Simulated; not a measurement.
The numbers below are computed, except where a source is named.
Exchange energies: the exact (Fock) value of the Kohn-Sham orbitals and density-functional approximations, in hartree. Species: He+ 1s1; Mn [Ar] 3d5 4s2. Code: a radial shooting solver on a logarithmic mesh with Libxc functionals. Model: non-relativistic Kohn-Sham, LDA (Slater exchange, Perdew-Wang correlation), spin-polarised, spherical densities, point nucleus. Every spin shell is full or empty, so the densities are truly spherical. Functionals are evaluated on that one density, not self-consistently.

| functional | He+ | Mn |
|---|---|---|
| exact | -0.609465 | -50.8170 |
| LDA | -0.52323 | -47.571 |
| B88 | -0.60513 | -50.952 |
| PBE | -0.59778 | -50.700 |
| revPBE | -0.60671 | -50.837 |
| PW86 | -0.60853 | -51.079 |
| OPTX | -0.60652 | -51.146 |
| SOGGA | -0.57032 | -49.415 |
| EV93 | -0.63338 | -51.175 |
| APBE | -0.60722 | -51.200 |
| r2SCAN | -0.61001 | -50.885 |
| MS2 | -0.61020 | -50.812 |
| TASK | -0.61001 | -49.434 |
| MVS | -0.61007 | -50.833 |

Run times: of two timed runs behind this, the shorter took 0.04 s of wall time and the longer 0.12 s, on one thread (processor not recorded).
